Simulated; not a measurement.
Values are calculated unless marked as measured or tabulated.
Question: Species: Hs4+. Configuration: [Rn] 5f14 6d4. Level of theory: Dirac Kohn-Sham, PBE, spin-unpolarised, spherical densities, point nucleus; open shells are shared between the two j in proportion to 2j + 1 (a radial shooting solver on a logarithmic mesh with Libxc functionals). Some entries of the table are withheld. Estimate them.

orbital  occ.  eigenvalue (Ry)  <1/r> (bohr^-1)
1s1/2       2        -12828.46            173.9
2s1/2       2        -2563.241            45.85
2p1/2       2        -2480.242            45.51
2p3/2       4        -1828.523            27.52
3s1/2       2        -681.1309            16.13
3p1/2       2        -644.2448            15.95
3p3/2       4        -487.9044            11.16
3d3/2       4        -435.0073            11.06
3d5/2       6        -407.2178            10.30
4s1/2       2        -192.2926            6.859
4p1/2       2        -175.1029            6.716
4p3/2       4        -131.2281            5.086
4d3/2       4        -105.7979            4.917
4d5/2       6        -98.48022            4.647
4f5/2       6        -65.02955            4.427
4f7/2       8        -62.91118            4.326
5s1/2       2        -50.01903            3.144
5p1/2       2        -42.64850              (1)
5p3/2       4        -30.49384              (2)
5d3/2       4        -20.13369              (3)
5d5/2       6        -18.38859              (4)
6s1/2       2        -10.83851            1.359
6p1/2       2         -8.37736            1.237
5f5/2       6         -6.44235            1.652
5f7/2       8         -6.11131            1.608
6p3/2       4         -6.07748           0.9743
6d3/2     1.6         -3.36163           0.7446
6d5/2     2.4         -3.16654           0.7042

Answer: 
(1) 5p1/2 <1/r> (bohr^-1): 3.019
(2) 5p3/2 <1/r> (bohr^-1): 2.387
(3) 5d3/2 <1/r> (bohr^-1): 2.177
(4) 5d5/2 <1/r> (bohr^-1): 2.066

Run time: the calculation behind this took 0.26 s of wall time on one thread (processor not recorded).
